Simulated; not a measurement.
`C[CH2][InH][O][SiH3]` + `[OH][Ga]([OH])[F]` → `C[CH2][InH][OH]` + `[OH][Ga]([F])[O][SiH3]`  (redistribution)

Computed with an electronic-structure code on PBE0-D4/def2-TZVP structures; ΔE is electronic, products minus reactants. CCSD(T)/CBS is the MP2 limit (def2-TZVPP, def2-QZVPP) plus CCSD(T) − MP2 in def2-TZVPP, frozen cores. DFT in def2-TZVPP. HSE06 is defined as in plane-wave codes. Elements past krypton have def2 core potentials. For Ga, In outer-core shells are correlated without core-valence functions, which leaves a few kJ/mol of doubt a bond. Scalar relativity is left out up to krypton. Each species was taken in one conformer, which may not be the lowest.

```tsv
level	ΔE (kJ/mol)
revPBE-D4	14.9
BLYP-D4	13.8
HSE06-D4	15.2
ωB97X-V	14.6
CCSD(T)/def2-SVP	17.3
HF/def2-TZVPP	10.1
CCSD/def2-TZVPP	14.3
HF/CBS(def2)	9.9
```

Question: What does CCSD(T)/CBS give? (Estimate.)

Answer: the program gave: +15.4 kJ/mol. The listed levels differ from it by -0.5, -1.6, -0.2, -0.8, 1.9, -5.3, -1.1, -5.5 kJ/mol.

Question: What do rigid-rotor, harmonic-oscillator terms from PBE0-D4/def2-TZVP frequencies (298.15 K, 1 bar) make of the CCSD(T)/CBS value? (Estimate.)

Answer: the program gave: ΔZPE = -0.8 kJ/mol, ΔH = +15.2 kJ/mol, ΔS = 14 J/(mol·K), ΔG = +10.9 kJ/mol. Modes under 50 cm⁻¹ make the entropy rough.

Largest T1 diagnostic among the species: 0.014.

The D4 term adds +5.1 kJ/mol with B3LYP and +3.1 kJ/mol with PBE0; it sums over pairs of atoms, weighted by their polarisabilities, and B3LYP, whose exchange is more repulsive, gets the larger term. From BLYP to BHLYP (50 % exact exchange), in def2-TZVPP and without D4, ΔE moves by +4.1 kJ/mol. In def2-TZVPP, CCSD(T) changes the Hartree–Fock value by +4.9 kJ/mol (the triples alone add +0.7 kJ/mol) and MP2 changes it by +5.7 kJ/mol.

CCSD(T)/CBS has its own doubt, a few kJ/mol and more with outer-core shells, so smaller differences from it don't rank the levels.

B3LYP here is the variant with VWN-RPA as its local correlation; programs differ in this.

Wall-clock times of runs on species here (6 to 14 atoms): revPBE-D4/def2-TZVPP single point (4 runs), 1.2 to 3.9 s each on 2 to 4 threads, plus one NVIDIA H100 GPU for one of the runs; PBE0-D4/def2-TZVP vibrational analysis (4 runs), 89 s to 1.9 min each on 2 to 4 threads, plus one NVIDIA H100 GPU for one of the runs. They ran on various AMD EPYC and Intel Xeon processors (where recorded). Some hosts and some GPUs were shared, and the program was a development build.
